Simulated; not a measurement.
Gas-phase electronic energies from the program, PBE0-D4/def2-TZVP geometries. CCSD(T)/CBS adds triple-zeta CCSD(T) − MP2 to the extrapolated MP2 energy (def2 sets, frozen cores). DFT in def2-TZVPP. One conformer a species, not always the lowest.

Reaction (cleavage of the Si–B bond): `CB(C)[SiH2]F` + `BC(=C)O` → `BC(=C)O[SiH2]F` + `CBC`

```json
{"level": "ωB97M-V", "ΔE (kJ/mol)": "-120.9"}
{"level": "SCS-MP2/def2-TZVPP", "ΔE (kJ/mol)": "-129.9"}
```

(1) What does CCSD(T)/CBS give? (Best estimate.)

Largest T1 diagnostic among the species: 0.013.

Answers

(1) The calculation gave: -120.2 kJ/mol. The listed levels differ from it by -0.7, -9.7 kJ/mol.

In def2-TZVPP, CCSD(T) changes the Hartree–Fock value by +21.0 kJ/mol (the triples alone add +2.7 kJ/mol) and MP2 changes it by +13.6 kJ/mol. From PBE to PBE0 (25 % exact exchange), in def2-TZVPP and without D4, ΔE moves by −9.6 kJ/mol.

CCSD(T)/CBS has its own doubt, a few kJ/mol and more with outer-core shells, so smaller differences from it don't rank the levels.

Wall times of runs on species here: CCSD(T)/def2-TZVPP single point (4 runs), 39 s to 3.8 min each. They ran on 2 to 4 threads of various Arm Neoverse and Intel Xeon processors (where recorded). Some shared hosts; development build.
